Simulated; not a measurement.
C3H10BN (`CCCBN`) at its PBE0-D4/def2-TZVP geometry, where that method's forces vanish. The species carries charge 0 and has multiplicity 1.

```xyz
15

C    -0.0325   -1.1249    1.7016
C     0.4408    0.2296    1.2012
C     0.7014    0.2642   -0.3087
B    -0.5803    0.1561   -1.2156
N    -0.7269    0.9414   -2.3552
H     0.7152   -1.8973    1.4975
H    -0.2094   -1.1113    2.7799
H    -0.9606   -1.4305    1.2140
H     1.3566    0.5055    1.7351
H    -0.2990    0.9943    1.4649
H     1.3583   -0.5818   -0.5627
H     1.2745    1.1643   -0.5652
H    -1.4750   -0.6078   -0.9696
H    -0.0400    1.6153   -2.6511
H    -1.5230    0.8829   -2.9661
```

(1) What forces (eV/Å) does r2SCAN-D4/def2-TZVPP give on these atoms? (An estimate is asked.)

Answers

(1) Computed: 
```
C1  -0.054 -0.128  0.047
C2   0.025  0.102  0.116
C3   0.004  0.008 -0.149
B4  -0.018 -0.101  0.107
N5  -0.018  0.048 -0.074
H6  -0.011  0.013  0.000
H7   0.003 -0.004 -0.019
H8   0.025  0.005  0.016
H9  -0.002  0.002  0.006
H10  0.000  0.002 -0.003
H11  0.012 -0.002  0.009
H12  0.008  0.002 -0.011
H13  0.018  0.022 -0.008
H14  0.011  0.020 -0.016
H15 -0.005  0.012 -0.021
```

Wall-clock times of runs on this molecule (15 atoms): PBE0-D4/def2-TZVPP single point, 2.5 s; r2SCAN-D4/def2-TZVPP single point, 4.2 s; PBE0-D4/def2-TZVP relaxation, 37 s. They ran on 4 threads of Arm Neoverse V2. The hosts were shared with other jobs. The program was a development build.
